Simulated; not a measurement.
Question: The curium ion Cm11+ is in [Hg] 5f1 6p4. Calculated with a radial shooting solver on a logarithmic mesh with Libxc functionals: scalar-relativistic Kohn-Sham, LDA (Slater exchange, Perdew-Wang correlation), spin-polarised, spherical densities, finite nucleus; Fermi nuclear charge, rms radius of each element as measured or else 0.836 A^(1/3) + 0.57 fm. Open shells are filled with parallel spins first. One electron is removed from 6s, 6p, 5d, 5f in turn, with full relaxation. Which removal costs least, and what does each cost?

Answer: 6p 181.23 eV; 5f 187.85 eV; 6s 222.89 eV; 5d 312.46 eV. The 6p electron leaves first.

Cost: 5 timed runs behind this took 0.39 to 0.42 s of wall time each (median 0.4 s), on one thread (processor not recorded).
